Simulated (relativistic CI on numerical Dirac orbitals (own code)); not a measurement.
## Electric-dipole transitions in Ds XL

Method of calculation: Dirac-Coulomb-Breit CI, orbitals from a KLI potential per configuration, model QED, unscaled Slater integrals (own radial code, finite nucleus).

Configuration list (outside the closed core [Kr] 4d10 4f14): 5s2 5p6 5d3, 5s2 5p6 5d2 5f, 5s2 5p5 5d4, 5s2 5p6 5d2 5g, 5s2 5p6 5d2 6s, 5s2 5p5 5d3 5f, 5s 5p6 5d4, 5s2 5p6 5d 5f 6s, 5s2 5p6 5d2 6p, 5s2 5p5 5d3 5g, 5s 5p6 5d3 5f, 5s2 5p6 5d 5f 5g, 5s2 5p6 5d 6s 6p, 5s2 5p6 5d2 6d, 5s 5p6 5d3 5g, 5s2 5p6 5d2 7s, 5s2 5p6 5d2 6g, 5s 5p6 5d3 6s, 5s2 5p6 5d2 7d, 5s2 5p6 5d2 8s, 5s2 5p6 5d2 8d, 5s2 5p6 5d 5f2, 5s2 5p6 5f3, 5s2 5p6 5f2 5g, 5s2 5p6 5f2 6s, 5s2 5p5 5d 5f3, 5s2 5p6 5d 6s2, 5s2 5p6 5f 6s2, 5s2 5p6 5g 6s2, 5s2 5p5 5d 5f 6s2, 5s2 5p6 5d 6p2, 5s2 5p6 5f 6p2, 5s2 5p6 5g 6p2, 5s2 5p6 6s 6p2, 5s2 5p5 5d 5f 6p2. Double excitations out of closed p, d and f shells are left out; levels of such configurations are missing from the list, as are those of other unlisted configurations, and high levels can miss mixing partners. These lack a partner that the ground configuration has and come out too high: 5s2 5p6 5d2 6p, 5s2 5p5 5d3 5g, 5s 5p6 5d3 5f, 5s2 5p6 5d2 6d, 5s 5p6 5d3 5g.

```tsv
λ vac (nm)	Lower	Upper	A (s⁻¹)	E lower (10³ cm⁻¹)	E upper (10³ cm⁻¹)
3.0353	5s2 5p6 5d3 2G_7/2 [5]	5s2 5p5 5d4 2D°_5/2 [395]	5.37e+12	295.6	3590.2
3.0479	5s2 5p6 5d3 2H_9/2 [4]	5s2 5p5 5d4 2F°_7/2 [376]	8.23e+12	294.8	3575.7
3.0907	5s2 5p6 5d3 2D_3/2 [1]	5s2 5p5 5d4 4D°_1/2 [250]	1.28e+13	0.0	3235.5
3.0948	5s2 5p6 5d3 2D_5/2 [7]	5s2 5p5 5d4 2D°_5/2 [395]	6.62e+12	358.9	3590.2
3.1205	5s2 5p6 5d3 4F_5/2 [2]	5s2 5p5 5d4 2G°_7/2 [306]	2.29e+12	266.8	3471.4
3.1488	5s2 5p6 5d3 2G_7/2 [5]	5s2 5p5 5d4 2G°_7/2 [306]	3.64e+12	295.6	3471.4
3.1508	5s2 5p6 5d3 4F_5/2 [2]	5s2 5p5 5d4 4D°_3/2 [290]	4.86e+12	266.8	3440.6
3.1528	5s2 5p6 5d3 2H_9/2 [4]	5s2 5p5 5d4 2H°_9/2 [302]	5.66e+12	294.8	3466.6
3.3998	5s2 5p6 5d3 2D_3/2 [1]	5s2 5p6 5d2 6p 2D°_3/2 [230]	3.92e+12	0.0	2941.4
4.6648	5s2 5p6 5d3 2G_7/2 [5]	5s2 5p6 5d2 5f 2G°_9/2 [176]	9.79e+11	295.6	2439.3
4.7028	5s2 5p6 5d3 2D_3/2 [1]	5s2 5p6 5d2 5f 2F°_5/2 [97]	5.86e+12	0.0	2126.4
4.7108	5s2 5p6 5d3 4P_3/2 [3]	5s2 5p6 5d2 5f 2D°_5/2 [168]	1.37e+12	280.8	2403.6
4.7193	5s2 5p6 5d3 2H_9/2 [4]	5s2 5p6 5d2 5f 2I°_11/2 [172]	1.87e+12	294.8	2413.7
4.7297	5s2 5p6 5d3 4F_5/2 [2]	5s2 5p6 5d2 5f 4G°_7/2 [160]	2.05e+12	266.8	2381.1
4.7415	5s2 5p6 5d3 2H_9/2 [4]	5s2 5p6 5d2 5f 2H°_11/2 [169]	4.01e+12	294.8	2403.8
4.7445	5s2 5p6 5d3 2G_7/2 [5]	5s2 5p5 5d4 2G°_9/2 [167]	2.31e+12	295.6	2403.3
4.7467	5s2 5p6 5d3 2D_3/2 [1]	5s2 5p6 5d2 5f 2P°_3/2 [94]	1.77e+12	0.0	2106.7
4.7515	5s2 5p6 5d3 4F_5/2 [2]	5s2 5p6 5d2 5f 4D°_5/2 [157]	1.93e+12	266.8	2371.4
4.7540	5s2 5p6 5d3 4P_3/2 [3]	5s2 5p6 5d2 5f 4F°_3/2 [161]	3.30e+12	280.8	2384.3
4.7659	5s2 5p6 5d3 2G_7/2 [5]	5s2 5p6 5d2 5f 2H°_9/2 [165]	1.38e+12	295.6	2393.8
4.7949	5s2 5p6 5d3 2G_7/2 [5]	5s2 5p6 5d2 5f 4G°_7/2 [160]	1.55e+12	295.6	2381.1
4.8432	5s2 5p6 5d3 4F_7/2 [8]	5s2 5p6 5d2 5f 2F°_7/2 [200]	2.01e+12	557.8	2622.6
4.8510	5s2 5p6 5d3 4F_7/2 [8]	5s2 5p6 5d2 5f 4G°_9/2 [199]	2.49e+12	557.8	2619.2
4.8616	5s2 5p6 5d3 2H_11/2 [13]	5s2 5p6 5d2 5f 2I°_13/2 [207]	4.55e+12	596.9	2653.9
4.8632	5s2 5p6 5d3 4F_9/2 [9]	5s2 5p6 5d2 5f 4G°_11/2 [201]	3.07e+12	572.0	2628.3
4.8847	5s2 5p6 5d3 4F_9/2 [9]	5s2 5p6 5d2 5f 4G°_9/2 [199]	2.07e+12	572.0	2619.2
4.8900	5s2 5p6 5d3 4P_5/2 [12]	5s2 5p6 5d2 5f 4P°_3/2 [204]	3.92e+12	591.5	2636.5
4.8907	5s2 5p6 5d3 2D_5/2 [7]	5s2 5p6 5d2 5f 2D°_5/2 [168]	2.13e+12	358.9	2403.6
4.8933	5s2 5p6 5d3 2D_5/2 [15]	5s2 5p6 5d2 5f 2F°_7/2 [209]	2.98e+12	618.8	2662.4
4.8960	5s2 5p6 5d3 2F_7/2 [14]	5s2 5p6 5d2 5f 2G°_9/2 [208]	3.91e+12	618.7	2661.1
4.8999	5s2 5p6 5d3 4P_5/2 [12]	5s2 5p6 5d2 5f 2D°_5/2 [202]	2.37e+12	591.5	2632.4
4.9229	5s2 5p6 5d3 2H_11/2 [13]	5s2 5p6 5d2 5f 4G°_11/2 [201]	1.51e+12	596.9	2628.3
4.9232	5s2 5p6 5d3 2D_3/2 [16]	5s2 5p6 5d2 5f 2F°_5/2 [212]	3.51e+12	675.5	2706.7
4.9576	5s2 5p6 5d3 4F_5/2 [2]	5s2 5p6 5d2 5f 2G°_7/2 [138]	9.63e+11	266.8	2283.9
5.0053	5s2 5p6 5d3 2H_9/2 [4]	5s2 5p6 5d2 5f 2H°_9/2 [140]	1.42e+12	294.8	2292.7
5.3387	5s2 5p6 5d3 2G_9/2 [17]	5s2 5p6 5d2 5f 2H°_11/2 [215]	3.06e+12	863.3	2736.5
5.3554	5s2 5p6 5d3 4F_9/2 [9]	5s2 5p6 5d2 5f 2G°_9/2 [176]	1.01e+12	572.0	2439.3
5.3563	5s2 5p6 5d3 2P_3/2 [18]	5s2 5p6 5d2 5f 2F°_5/2 [217]	2.65e+12	897.4	2764.3
5.3749	5s2 5p6 5d3 2D_5/2 [19]	5s2 5p6 5d2 5f 2F°_7/2 [222]	3.03e+12	926.6	2787.0
5.4012	5s2 5p6 5d3 2G_9/2 [17]	5s2 5p6 5d2 5f 2G°_9/2 [213]	2.83e+12	863.3	2714.8
5.4083	5s2 5p6 5d3 2D_5/2 [19]	5s2 5p6 5d2 5f 2D°_5/2 [219]	2.92e+12	926.6	2775.6
5.4629	5s2 5p6 5d3 2G_9/2 [17]	5s2 5p5 5d4 2F°_7/2 [211]	2.56e+12	863.3	2693.9
5.5042	5s2 5p6 5d3 2H_11/2 [13]	5s2 5p6 5d2 5f 2I°_11/2 [172]	1.02e+12	596.9	2413.7
5.5360	5s2 5p6 5d3 2H_11/2 [13]	5s2 5p5 5d4 2G°_9/2 [167]	1.25e+12	596.9	2403.3
5.6052	5s2 5p6 5d3 2H_9/2 [4]	5s2 5p5 5d4 2F°_7/2 [91]	1.03e+12	294.8	2078.8
```

Terms are leading LS components. Brackets give the number of a level in order of energy, since labels repeat. The list gives strong lines, with weight on those to low levels, without lines whose two gauges differ by over a factor of 2.5, among the lowest 400 of 8920 levels, so that lines to higher ones, which can be the strongest, are missing. Levels whose partners in the same complex of configurations lie outside the list can be far off, and so can their lines. Rates are taken at the computed energies, electric ones in the length gauge.

At this charge energies of transitions that change n are usually good to better than 1 %, and those within a shell (Δn = 0) to a few per cent. Terms inside the open d or f shell come out 10 to 20 % too wide with unscaled integrals.

LS names give the leading component of a level, which can be under half, so a name can repeat, a term be missing and a line seem to break the LS rules.

Run time: the run behind this took 23 s on one thread of Intel Xeon Platinum 8259CL (Skylake/Cascade Lake). The host was shared with other jobs.
